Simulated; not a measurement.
Reactions of C3H6OSi (`C#C[SiH2]CO`).

Program: an electronic-structure code. Geometries: PBE0-D4/def2-TZVP. ΔE: electronic, gas phase. CBS: MP2 limit from def2 TZ/QZ plus the TZ coupled-cluster correction, frozen cores. This one scheme is used for every species. Functionals use def2-TZVPP. Elements past krypton have def2 core potentials. For Br, Ge, Se, Te outer-core shells are correlated without core-valence functions, which leaves a few kJ/mol of doubt a bond. Scalar relativity is left out up to krypton. Each species was taken in one conformer, which may not be the lowest.

| reaction | CCSD(T)/CBS(def2) (kcal/mol) |
| --- | --- |
| `C#C[SiH2]CO` + `[AlH3]` → `C#C[SiH2][AlH2]` + CH₃OH | -4.3 |
| `C#C[SiH2]CO` + H₂ → `C#C[SiH3]` + CH₃OH | -7.7 |
| `C#C[SiH2]CO` + `NC[S][GeH3]` → `C#C[SiH2]CN` + `OC[S][GeH3]` | -0.5 |
| `C#C[SiH2]CO` + `[F][GeH2][Br]` → `OC[SiH2]Br` + `C#[C][GeH2][F]` | 0.7 |
| `C#C[SiH2]CO` + H₂Te → `OC[SiH2][TeH]` + acetylene | -4.9 |
| `C#C[SiH2]CO` + `C=O` → `C#C[SiH2]C=O` + CH₃OH | ? |
| `C#C[SiH2]CO` + `B1C=C1` → `OCB1C=C1` + `C#C[SiH3]` | -2.0 |
| `C#C[SiH2]CO` + `BS` → `BSCO` + `C#C[SiH3]` | 4.8 |
| `C#C[SiH2]CO` + H₂Se → `OC[SiH2][SeH]` + acetylene | ? |
| `C#C[SiH2]CO` + silanol → `OC[SiH2]O[SiH3]` + acetylene | ? |

Q: Fill in the missing values. (Estimate.)

A: the program gave: `C#C[SiH2]CO` + `C=O` → `C#C[SiH2]C=O` + CH₃OH: +1.6 kcal/mol; `C#C[SiH2]CO` + H₂Se → `OC[SiH2][SeH]` + acetylene: -5.4 kcal/mol; `C#C[SiH2]CO` + silanol → `OC[SiH2]O[SiH3]` + acetylene: -17.7 kcal/mol.

Largest T1 diagnostic: 0.015, for `C#C[SiH2]C=O`.

Wall times of runs on species here (2 to 13 atoms): PBE0-D4/def2-TZVPP single point (25 runs), 0.05 to 8 s each; PBE0-D4/def2-TZVP relaxation (25 runs), 0.15 s to 2.5 min each; PBE0-D4/def2-TZVP vibrational analysis (21 runs), 0.15 s to 6.6 min each; CCSD(T)/def2-TZVPP single point (25 runs), 0.1 s to 4.1 min each. They ran on 2 to 4 threads of various AMD EPYC, Arm Neoverse and Intel Xeon processors (where recorded). Some hosts were shared with other jobs. The program was a development build.
